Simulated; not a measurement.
Values are calculated unless marked as measured or tabulated.
All-electron atom: the krypton ion Kr4+ in [Ar] 3d10 4s2 4p2. Level of theory: Dirac Kohn-Sham, PW91, spin-unpolarised, spherical densities, finite nucleus; open shells fill j = l - 1/2 first; Fermi nuclear charge, rms radius 4.1884 fm (a radial shooting solver on a logarithmic mesh with Libxc functionals).

Normalised radial functions P(r) = r R(r) (large component), r in bohr:

```
   r/bohr * 3s1/2, o 3d5/2 (the largest magnitude, 1.53, reaches the edge; | marks zero, & curves that meet)
 0.005839                             o    *
 0.007604                             o     *
 0.009901                             o      *
  0.01279                             o       *
  0.01665                             o       *
  0.02169                             o        *
  0.02801                             o       *
  0.03648                             o     *
   0.0475                             |o*
  0.06135                          *  | o
  0.07989                    *        |  o
   0.1032                *            |    o
   0.1344              *              |       o
    0.175                   *         |           o
    0.226                             |*               o
   0.2943                             |             *      o
   0.3832                             |                       o*
    0.495                             |                      o   *
   0.6446                             |                  o *
   0.8394                             |           * o
    1.084                             |    *  o
    1.412                             |*  o
    1.824                             *o
    2.375                             &
    3.092                             &
    3.994                             &
    5.201                             &
```

3s1/2: eigenvalue -320.26 eV, 2 radial nodes at r = 0.0533, 0.224 bohr, <r> = 0.530 bohr, 90 % of the charge inside 0.788 bohr. 3d5/2: eigenvalue -137.21 eV, 0 radial nodes, <r> = 0.554 bohr, 90 % of the charge inside 0.905 bohr.

The calculation behind this took 0.13 s of wall time on one thread (processor not recorded).
